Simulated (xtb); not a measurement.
xtb input (GFN1-xTB):

```bash
xtb mol.xyz --gfn 1 --sp --chrg 1 --uhf 1
```
mol.xyz:
```
3

F     -1.32388716    -0.37054190     0.06138857
Si    -0.01157226     0.43205305    -0.00961660
F      1.34188846    -0.30154062    -0.04642942
```

Output:

```
-----------------------------------------------------------
     |                   =====================                   |
     |                           x T B                           |
     |                   =====================                   |
     |                         S. Grimme                         |
     |          Mulliken Center for Theoretical Chemistry        |
     |                    University of Bonn                     |
      -----------------------------------------------------------

   xtb is free software: you can redistribute it and/or modify it under
   the terms of the GNU Lesser General Public License as published by
   the Free Software Foundation, either version 3 of the License, or
   (at your option) any later version.

   xtb is distributed in the hope that it will be useful,
   but WITHOUT ANY WARRANTY; without even the implied warranty of
   MERCHANTABILITY or FITNESS FOR A PARTICULAR PURPOSE.  See the
   GNU Lesser General Public License for more details.

   Cite this work as:
   * C. Bannwarth, E. Caldeweyher, S. Ehlert, A. Hansen, P. Pracht,
     J. Seibert, S. Spicher, S. Grimme, WIREs Comput. Mol. Sci., 2020, 11,
     e01493. DOI: 10.1002/wcms.1493

   for GFN2-xTB:
   * C. Bannwarth, S. Ehlert and S. Grimme., J. Chem. Theory Comput., 2019,
     15, 1652-1671. DOI: 10.1021/acs.jctc.8b01176
   for GFN1-xTB:
   * S. Grimme, C. Bannwarth, P. Shushkov, J. Chem. Theory Comput., 2017,
     13, 1989-2009. DOI: 10.1021/acs.jctc.7b00118
   for GFN0-xTB:
   * P. Pracht, E. Caldeweyher, S. Ehlert, S. Grimme, ChemRxiv, 2019, preprint.
     DOI: 10.26434/chemrxiv.8326202.v1
   for GFN-FF:
   * S. Spicher and S. Grimme, Angew. Chem. Int. Ed., 2020, 59, 15665-15673.
     DOI: 10.1002/anie.202004239

   for ALPB and GBSA implicit solvation:
   * S. Ehlert, M. Stahn, S. Spicher, S. Grimme, J. Chem. Theory Comput.,
     2021, 17, 4250-4261. DOI: 10.1021/acs.jctc.1c00471

   for ddCOSMO and CPCM-X implicit solvation:
   * M. Stahn, S. Ehlert, S. Grimme, J. Phys. Chem. A,
     2023, XX, XXXX-XXXX. DOI: 10.1021/acs.jpca.3c04382

   for DFT-D4:
   * E. Caldeweyher, C. Bannwarth and S. Grimme, J. Chem. Phys., 2017,
     147, 034112. DOI: 10.1063/1.4993215
   * E. Caldeweyher, S. Ehlert, A. Hansen, H. Neugebauer, S. Spicher,
     C. Bannwarth and S. Grimme, J. Chem. Phys., 2019, 150, 154122.
     DOI: 10.1063/1.5090222
   * E. Caldeweyher, J.-M. Mewes, S. Ehlert and S. Grimme, Phys. Chem. Chem. Phys.
     2020, 22, 8499-8512. DOI: 10.1039/D0CP00502A

   for sTDA-xTB:
   * S. Grimme and C. Bannwarth, J. Chem. Phys., 2016, 145, 054103.
     DOI: 10.1063/1.4959605

   in the mass-spec context:
   * V. Asgeirsson, C. Bauer and S. Grimme, Chem. Sci., 2017, 8, 4879.
     DOI: 10.1039/c7sc00601b
   * J. Koopman and S. Grimme, ACS Omega 2019, 4, 12, 15120-15133.
     DOI: 10.1021/acsomega.9b02011

   for metadynamics refer to:
   * S. Grimme, J. Chem. Theory Comput., 2019, 155, 2847-2862
     DOI: 10.1021/acs.jctc.9b00143

   for SPH calculations refer to:
   * S. Spicher and S. Grimme, J. Chem. Theory Comput., 2021, 17, 1701-1714
     DOI: 10.1021/acs.jctc.0c01306

   for ONIOM refer to:
   * C. Plett, A. Katbashev, S. Ehlert, S. Grimme, M. Bursch,
     Phys. Chem. Chem. Phys., 2023, 25, 17860-17868. DOI: 10.1039/D3CP02178E

   for DIPRO refer to:
   * J. Kohn, N. Gildemeister, S. Grimme, D. Fazzi, A. Hansen,
     J. Chem. Phys., 2023, just accepted.

   for PTB refer to:
   * S. Grimme, M. Mueller, A. Hansen, J. Chem. Phys., 2023, 158, 124111.
     DOI: 10.1063/5.0137838

   with help from (in alphabetical order)
   P. Atkinson, C. Bannwarth, F. Bohle, G. Brandenburg, E. Caldeweyher
   M. Checinski, S. Dohm, S. Ehlert, S. Ehrlich, I. Gerasimov, C. Hölzer
   A. Katbashev, J. Kohn, J. Koopman, C. Lavigne, S. Lehtola, F. März, M. Müller,
   F. Musil, H. Neugebauer, J. Pisarek, C. Plett, P. Pracht, F. Pultar,
   J. Seibert, P. Shushkov, S. Spicher, M. Stahn, M. Steiner, T. Strunk,
   J. Stückrath, T. Rose, and J. Unsleber

   ID    Z sym.   atoms
    1    9 F      1, 3
    2   14 Si     2

           -------------------------------------------------
          |                Calculation Setup                |
           -------------------------------------------------

           -------------------------------------------------
          |                 G F N 1 - x T B                 |
           -------------------------------------------------

        Reference                      10.1021/acs.jctc.7b00118
      * Hamiltonian:
        H0-scaling (s, p, d)           1.850000    2.250000    2.000000
        zeta-weighting                 0.000000
      * Dispersion:
        s8                             2.400000
        a1                             0.630000
        a2                             5.000000
        s9                             0.000000
      * Repulsion:
        kExp                           1.500000
        rExp                           1.000000
      * Coulomb:
        alpha                          2.000000
        third order                    atomic
        anisotropic                    false
      * Halogen bond correction:
        rad-scale                      1.300000
        damping                        0.440000

          ...................................................
          :                      SETUP                      :
          :.................................................:
          :  # basis functions                  18          :
          :  # atomic orbitals                  17          :
          :  # shells                            7          :
          :  # electrons                        17          :
          :  # halogen bonds                     0          :
          :  max. iterations                   250          :
          :  Hamiltonian                  GFN1-xTB          :
          :  restarted?                      false          :
          :  GBSA solvation                  false          :
          :  PC potential                    false          :
          :  electronic temp.          300.0000000     K    :
          :  accuracy                    1.0000000          :
          :  -> integral cutoff          0.2500000E+02      :
          :  -> integral neglect         0.1000000E-07      :
          :  -> SCF convergence          0.1000000E-05 Eh   :
          :  -> wf. convergence          0.2000000E-04 e    :
          :  Broyden damping             0.4000000          :
          :  net charge                          1          :
          :  unpaired electrons                  1          :
          ...................................................

 iter      E             dE          RMSdq      gap      omega  full diag
   1    -11.6817315 -0.116817E+02  0.897E+00    6.85       0.0  T
   2    -11.6749244  0.680716E-02  0.497E+00    5.71       1.0  T
   3    -11.5667809  0.108143E+00  0.451E+00    6.05       1.0  T
   4    -11.7150441 -0.148263E+00  0.595E-01    5.51       1.0  T
   5    -11.7149252  0.118930E-03  0.423E-01    5.46       1.0  T
   6    -11.7166524 -0.172723E-02  0.632E-02    5.51       1.0  T
   7    -11.7166850 -0.326195E-04  0.797E-03    5.51       7.2  T
   8    -11.7166851 -0.415591E-07  0.688E-03    5.51       8.4  T
   9    -11.7166854 -0.390256E-06  0.217E-05    5.50    2665.6  T
  10    -11.7166854 -0.411049E-11  0.415E-07    5.50  100000.0  T

   *** convergence criteria satisfied after 10 iterations ***

         #    Occupation            Energy/Eh            Energy/eV
      -------------------------------------------------------------
         1        2.0000           -1.1684888             -31.7962
       ...           ...                  ...                  ...
         3        2.0000           -0.9161094             -24.9286
         4        2.0000           -0.8755972             -23.8262
         5        2.0000           -0.8685367             -23.6341
         6        2.0000           -0.8672478             -23.5990
         7        2.0000           -0.8665240             -23.5793
         8        2.0000           -0.8504432             -23.1417
         9        1.0000           -0.7491315             -20.3849 (HOMO)
        10                         -0.5468307             -14.8800 (LUMO)
        11                         -0.4902923             -13.3415
        12                         -0.4240448             -11.5388
        13                         -0.3705343             -10.0828
        14                         -0.2822320              -7.6799
       ...                                ...                  ...
        17                          0.4527146              12.3190
      -------------------------------------------------------------
                  HL-Gap            0.2023009 Eh            5.5049 eV
             Fermi-level           -0.7238842 Eh          -19.6979 eV

 SCC (total)                   0 d,  0 h,  0 min,  0.005 sec
 SCC setup                      ...        0 min,  0.000 sec (  3.826%)
 Dispersion                     ...        0 min,  0.000 sec (  2.452%)
 classical contributions        ...        0 min,  0.000 sec (  0.699%)
 integral evaluation            ...        0 min,  0.001 sec ( 22.255%)
 iterations                     ...        0 min,  0.002 sec ( 39.952%)
 molecular gradient             ...        0 min,  0.001 sec ( 24.269%)
 printout                       ...        0 min,  0.000 sec (  6.007%)

         :::::::::::::::::::::::::::::::::::::::::::::::::::::
         ::                     SUMMARY                     ::
         :::::::::::::::::::::::::::::::::::::::::::::::::::::
         :: total energy             -11.678880934986 Eh    ::
         :: gradient norm              0.019997717033 Eh/a0 ::
         :: HOMO-LUMO gap              5.504886331554 eV    ::
         ::.................................................::
         :: SCC energy               -11.716685442478 Eh    ::
         :: -> electrostatic           0.124040216780 Eh    ::
         :: repulsion energy           0.038180412898 Eh    ::
         :: dispersion energy         -0.000375905407 Eh    ::
         :: halogen bond corr.         0.000000000000 Eh    ::
         :: add. restraining           0.000000000000 Eh    ::
         :: total charge               1.000000000000 e     ::
         :::::::::::::::::::::::::::::::::::::::::::::::::::::

           -------------------------------------------------
          |                Property Printout                |
           -------------------------------------------------

    * Orbital Energies and Occupations

         #    Occupation            Energy/Eh            Energy/eV
      -------------------------------------------------------------
         1        2.0000           -1.1684888             -31.7962
         2        2.0000           -1.1645480             -31.6890
         3        2.0000           -0.9161094             -24.9286
         4        2.0000           -0.8755972             -23.8262
         5        2.0000           -0.8685367             -23.6341
         6        2.0000           -0.8672478             -23.5990
         7        2.0000           -0.8665240             -23.5793
         8        2.0000           -0.8504432             -23.1417
         9        1.0000           -0.7491315             -20.3849 (HOMO)
        10                         -0.5468307             -14.8800 (LUMO)
        11                         -0.4902923             -13.3415
        12                         -0.4240448             -11.5388
        13                         -0.3705343             -10.0828
        14                         -0.2822320              -7.6799
        15                         -0.2681327              -7.2963
        16                          0.1564514               4.2573
Note: The following floating-point exceptions are signalling: IEEE_DENORMAL
normal termination of xtb
        17                          0.4527146              12.3190
      -------------------------------------------------------------
                  HL-Gap            0.2023009 Eh            5.5049 eV
             Fermi-level           -0.7238842 Eh          -19.6979 eV

  Mulliken/CM5 charges         n(s)   n(p)   n(d)
     1F     0.00909  0.03550   1.747  5.243  0.000
     2Si    0.98182  0.92900   1.365  0.782  0.871
     3F     0.00909  0.03550   1.747  5.243  0.000

Wiberg/Mayer (AO) data.
largest (>0.10) Wiberg bond orders for each atom

 ---------------------------------------------------------------------------
     #   Z sym  total        # sym  WBO       # sym  WBO       # sym  WBO
 ---------------------------------------------------------------------------
     1   9 F    1.654 --     2 Si   1.573
     2  14 Si   3.147 --     3 F    1.573     1 F    1.573
     3   9 F    1.654 --     2 Si   1.573
 ---------------------------------------------------------------------------

Topologies differ in total number of bonds
Writing topology from bond orders to xtbtopo.mol

 dipole moment from electron density (au)
     X       Y       Z
  -0.0345   1.2875  -0.0287  total (Debye):    3.274

           -------------------------------------------------
          | TOTAL ENERGY              -11.678880934986 Eh   |
          | GRADIENT NORM               0.019997717033 Eh/α |
          | HOMO-LUMO GAP               5.504886331554 eV   |
           -------------------------------------------------

------------------------------------------------------------------------
------------------------------------------------------------------------
 total:
 SCF:
```
